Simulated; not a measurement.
[Cr(C6H5Me)2]+ (C14H16Cr⁺), 31 atoms. Hardware: 2 threads of AMD EPYC 7R13 on a shared host and a share (18 GiB) of an NVIDIA H100 80GB HBM3.

The 6-31G sets use Cartesian d functions. Correlated methods freeze 19 core orbitals; core or outer-core shells of Cr are correlated, in sets that lack core-valence functions. Single mean-field runs in def2-TZVP are fitted with def2-universal-jkfit.

Problem. How many basis functions does each of these runs have, and roughly what does it cost? BHLYP-D4/def2-TZVP, charge 2 singlet at the geometry of the charge 1 doublet, energy, from earlier orbitals; MP2/def2-TZVP, charge 1 quartet, energy, from earlier orbitals; PBE-D4/def2-SVP, charge 1 doublet, energy, from earlier orbitals; PBE with 15 % exact exchange/def2-SVP, charge 1 doublet, energy, from earlier orbitals; HSE06-D4/def2-TZVP, charge 2 singlet at the geometry of the charge 1 doublet, energy, from earlier orbitals; CAM-B3LYP-D4/def2-TZVP, charge 0 singlet at the geometry of the charge 1 doublet, energy, from earlier orbitals; PBE0-D4/def2-SVP, charge 1 doublet, energy, from earlier orbitals; PBE0-D4/def2-SVP, charge 1 doublet, energy with a search over starts; PBE0-D4/def2-TZVP, charge 2 triplet at the geometry of the charge 1 doublet, energy; HSE06-D4/def2-TZVP, charge 1 quartet, energy, from earlier orbitals; B3LYP-D4/6-31G, charge 1 quartet, energy; PBE0-D4/def2-TZVP, charge 0 triplet at the geometry of the charge 1 doublet, energy.

Solution. Other jobs shared the machine, so times can vary by a factor of up to 3.

| run | functions | fitting or Cholesky vectors | wall time | peak host memory (GiB) |
| --- | --- | --- | --- | --- |
| PBE-D4/def2-SVP, charge 1 doublet, energy, from earlier orbitals | 307 | 3537 | 3.2 s | 1 |
| PBE0-D4/def2-SVP, charge 1 doublet, energy, from earlier orbitals | 307 | 3223 | 3.6 s | 1 |
| PBE with 15 % exact exchange/def2-SVP, charge 1 doublet, energy, from earlier orbitals | 307 | 3223 | 3.6 s | 1 |
| CAM-B3LYP-D4/def2-TZVP, charge 0 singlet at the geometry of the charge 1 doublet, energy, from earlier orbitals | 575 | 1602 | 4 s | 1 |
| B3LYP-D4/6-31G, charge 1 quartet, energy | 187 | 2564 | 4.4 s | 0.93 |
| PBE0-D4/def2-SVP, charge 1 doublet, energy with a search over starts | 307 | 3223 | 5.5 s | 1 |
| HSE06-D4/def2-TZVP, charge 2 singlet at the geometry of the charge 1 doublet, energy, from earlier orbitals | 575 | 1602 | 5.5 s | 1 |
| HSE06-D4/def2-TZVP, charge 1 quartet, energy, from earlier orbitals | 575 | 1602 | 5.5 s | 1.1 |
| BHLYP-D4/def2-TZVP, charge 2 singlet at the geometry of the charge 1 doublet, energy, from earlier orbitals | 575 | 1602 | 6 s | 1.1 |
| MP2/def2-TZVP, charge 1 quartet, energy, from earlier orbitals | 575 | 4002 | 8 s | 1.2 |
| PBE0-D4/def2-TZVP, charge 2 triplet at the geometry of the charge 1 doublet, energy | 575 | 1602 | 9 s | 1.2 |
| PBE0-D4/def2-TZVP, charge 0 triplet at the geometry of the charge 1 doublet, energy | 575 | 1602 | 11 s | 1.2 |
